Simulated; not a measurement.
The numbers below are computed, except where a source is named.
The niobium ion Nb3+, configuration [Ar] 3d10 4p6 4d2 4f2 (not the ground configuration).

Code: a radial shooting solver on a logarithmic mesh with Libxc functionals. Model: scalar-relativistic Kohn-Sham, LDA (Slater exchange, Perdew-Wang correlation), spin-polarised, spherical densities, finite nucleus; open shells are filled with parallel spins first (spin-orbit coupling, left out, can overturn this in heavy ions); Fermi nuclear charge, rms radius 4.324 fm.

Energy parts (eV):
part                       energy
total                 -103611.572
kinetic                106648.993
electron-nucleus      -247919.861
Hartree                 40727.745
exchange-correlation    -3068.450

Orbitals (lengths in bohr, moments of r in powers of bohr; r(max) is where P^2 peaks):
orbital  occ.  eigenvalue (eV)   r(max)      <r^4>
1s down     1        -18835.77  0.02352  8.017e-06
1s up       1        -18835.76  0.02352  8.017e-06
2s up       1        -2681.182   0.1334   0.001499
2s down     1        -2680.879   0.1334   0.001498
2p up       3        -2401.748   0.1065   0.001073
2p down     3        -2401.515   0.1064   0.001072
3s up       1        -489.9525   0.3958    0.07887
3s down     1        -489.7006   0.3959    0.07872
3p up       3        -398.5695   0.3892    0.08746
3p down     3        -398.2938   0.3892    0.08720
3d up       5        -248.7398   0.3333    0.09803
3d down     5        -248.3763   0.3333    0.09738
4s up       0        -104.6569    1.012      2.918
4s down     0        -102.6483    1.008      2.869
4p up       3         -79.3508    1.088      4.363
4p down     3         -77.1799    1.083      4.284
4d up       2         -42.5153    1.300      12.22
4d down     0         -40.0842    1.291      12.15
5p up       0         -25.2695    2.709      129.3
5p down     0         -23.1548    2.738      143.6
4f up       2         -14.7792    2.459      183.3
4f down     0         -12.7039    2.641      270.8

The highest occupied level is 4f up at -14.779 eV. The configuration is held as typed, so some empty levels lie below it. The electron density at the nucleus is 8.346e+04 e/bohr^3 (large components only). The spin density at the nucleus is -0.5117 e/bohr^3 (1s -0.0276, 2s -0.4226, 3s -0.0615). Spin moment in Bohr magnetons: 4. Summed over all electrons, <r^2> = 40.37 bohr^2, which gives a Langevin (diamagnetic) susceptibility term of -32 x 10^-6 cm^3/mol.

Timing: the run behind this took 0.18 s on one thread (processor not recorded).
